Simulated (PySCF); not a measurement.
Molecule: `N#[C][GeH2][GeH2][SiH3]`, CH₇Ge₂NSi.

Geometry (Å), atoms numbered from 1 in this order:
```xyz
12

N     1.403    3.175    0.036
C     1.604    2.049   -0.023
Ge    1.840    0.148   -0.098
Ge   -0.170   -0.977    0.595
Si   -2.202   -0.342   -0.414
H     3.097   -0.059    0.714
H     2.273   -0.056   -1.532
H     0.167   -2.450    0.459
H    -0.166   -0.840    2.105
H    -2.145   -0.650   -1.844
H    -2.404    1.093   -0.224
H    -3.297   -1.091    0.202
```

Frames of a GFN2-xTB Langevin trajectory at 300 K; GIAO PBE0/pcSseg-1 shieldings in PySCF 2.14.0 with density-fitted response routines, gas phase, non-relativistic; equivalent atoms averaged within each frame.

Shifts are taken against calculated references (same method and geometry level): $^{15}$N (267.73 ppm) against NH3; $^{13}$C (186.93 ppm) and $^{29}$Si (349.16 ppm) and $^{1}$H (31.72 ppm) against TMS; GeMe4 for $^{73}$Ge (1330.96 ppm). The references are static minima.

How do the shifts (ppm) fluctuate along the trajectory?

Answers


```csv
time (fs),N1,C2,Ge3,Ge4,Si5,H6/H7,H8/H9,H10/H11/H12
optimised geometry,367.2,122.0,-287,-378,-108.2,4.30,3.53,3.89
250,358.8,121.2,-270,-377,-102.9,4.87,4.01,3.78
425,355.4,117.0,-224,-375,-107.2,6.62,4.06,4.80
625,370.0,122.3,-262,-377,-98.9,4.40,4.32,4.70
800,345.1,114.7,-289,-328,-112.0,4.86,3.99,3.88
1000,366.2,120.9,-286,-359,-102.1,4.57,4.35,4.20
mean of frames,359.1,119.2,-266,-363,-104.6,5.06,4.15,4.27
standard deviation,9.7,3.3,26,21,5.0,0.89,0.17,0.46
```

5 frames give an uncertainty of the mean of about the standard deviation over 2.2 at best, since frames this close in time may not be independent; classical motion lacks zero-point vibration, and the reference would need the same averaging.

Time and hardware: 6 timed runs behind this (PBE0/pcSseg-1 NMR shielding; inputs of 12 atoms) took 20 to 44 s of wall time each (median 34 s), on one thread (processor not recorded).
